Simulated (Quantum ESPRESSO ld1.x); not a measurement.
All-electron atom: U I in [Rn] 5f3 7s2 7f1 (not the ground configuration). All-electron calculation, scalar-relativistic Kohn-Sham, LDA (Slater exchange, Perdew-Wang correlation), spin-polarised, spherical densities, point nucleus; open shells are filled with parallel spins first. Program: ld1.x of Quantum ESPRESSO 7.5.

Unscreened Slater integrals over Kohn-Sham orbitals (cm^-1). They are taken over the spin-up orbitals.

| integral | value |
|---|---|
| F0(7f,7f) | 7315.1 |
| F2(7f,7f) | 3669.4 |
| F4(7f,7f) | 2579.6 |
| F6(7f,7f) | 1990.6 |
| F0(7f,7s) | 11008 |
| G3(7f,7s) | 475.73 |
| F0(7f,5f) | 11131 |
| F2(7f,5f) | 364.22 |
| F4(7f,5f) | 96.437 |
| F6(7f,5f) | 54.225 |
| G0(7f,5f) | 77.524 |
| G2(7f,5f) | 75.966 |
| G4(7f,5f) | 55.675 |
| G6(7f,5f) | 42.376 |
| F0(7f,6p) | 11106 |
| F2(7f,6p) | 464.58 |
| G2(7f,6p) | 29.919 |
| G4(7f,6p) | 27.289 |
| F0(7s,7s) | 54060 |
| F0(7s,5f) | 67374 |
| G3(7s,5f) | 5245.9 |
| F0(7s,6p) | 65710 |
| G1(7s,6p) | 6833.0 |
| F0(5f,5f) | 139110 |
| F2(5f,5f) | 68014 |
| F4(5f,5f) | 43899 |
| F6(5f,5f) | 32029 |
| F0(5f,6p) | 119540 |
| F2(5f,6p) | 55544 |
| G2(5f,6p) | 40465 |
| G4(5f,6p) | 29264 |
| F0(6p,6p) | 109710 |
| F2(6p,6p) | 59943 |

Derived for the open shells (J is the average intra-shell exchange parameter used in DFT+U). 5f: F4/F2 = 0.645, F6/F2 = 0.471, J = (286 F2 + 195 F4 + 250 F6)/6435 = 5597 cm^-1. 7f: F4/F2 = 0.703, F6/F2 = 0.542, J = (286 F2 + 195 F4 + 250 F6)/6435 = 318.6 cm^-1.

The calculation behind this took 1.7 s of wall time on one thread (processor not recorded).
